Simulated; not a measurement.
Question: Charge is removed step by step from the 4d down level of Fl, starting from [Kr] 4d(up 5, down 5) 4f14 5s2 5p6 5d10 5f14 6s2 6p6 6d10 7s2 7p2. All-electron calculation, non-relativistic Kohn-Sham, r2SCAN, spin-polarised, spherical densities, point nucleus; open shells are filled with parallel spins first (spin-orbit coupling, left out, can overturn this in heavy ions); meta-GGA in the generalised Kohn-Sham scheme; relativity is left out, which matters for an element this heavy. Program: a radial shooting solver on a logarithmic mesh with Libxc functionals. At the starting occupation the eigenvalue is -1676.9 eV. Estimate the energy to remove one whole electron from this level, the eigenvalue at the end, and how far E(n) bends from a straight line.

Answer: Delta-SCF 1699.3 eV; final eigenvalue -1722.1 eV; the deviation from the straight line is -5.655 eV at 0.5 electron removed, the largest on the grid computed. Slater's transition state (half an electron removed) gives 1699.2 eV. Integrating minus the eigenvalue over the occupation (Janak's theorem) gives 1699.3 eV. The mean slope of the eigenvalue, de/dn, is 45.2 eV per electron.

Run times: 9 timed runs behind this needed 0.23 to 0.25 s of wall time each (median 0.23 s), on one thread (processor not recorded).
